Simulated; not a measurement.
Gas-phase electronic energies from the program, PBE0-D4/def2-TZVP geometries. CCSD(T)/CBS is the MP2 limit (def2-TZVPP, def2-QZVPP) plus CCSD(T) − MP2 in def2-TZVPP, frozen cores. This one scheme is used for every species. Functionals use def2-TZVPP. HSE06 is defined as in plane-wave codes.

Consider the hydrogenolysis of a C–Cl bond: `ClC(Cl)C(Cl)(Cl)Cl` + H₂ → `ClCC(Cl)(Cl)Cl` + HCl.

CCSD(T)/CBS gives -104.3 kJ/mol.

Question: Another level gave -118.2 kJ/mol. Which?
A. HSE06/def2-TZVPP
B. CCSD/def2-TZVPP
C. B97M-V/def2-TZVPP
D. HF/def2-TZVPP

Answer: B. CCSD/def2-TZVPP -118.2, HSE06 -114.0, HF/def2-TZVPP -143.4, B97M-V -109.6 kJ/mol.

Largest T1 diagnostic among the species: 0.010.

From BLYP to BHLYP (50 % exact exchange), in def2-TZVPP and without D4, ΔE moves by −13.1 kJ/mol. In def2-TZVPP, CCSD(T) changes the Hartree–Fock value by +33.7 kJ/mol (the triples alone add +8.6 kJ/mol) and MP2 changes it by +44.3 kJ/mol.

CCSD(T)/CBS has its own doubt, a few kJ/mol and more with outer-core shells, so smaller differences from it don't rank the levels.

Wall-clock times of runs on species here: PBE0-D4/def2-TZVP vibrational analysis (4 runs), 0.15 s to 3.3 min each. They ran on 2 to 4 threads of AMD EPYC 7R13 or Arm Neoverse V1 (where recorded), plus one NVIDIA H100 GPU for one of the runs. Some shared hosts and GPUs; development build.
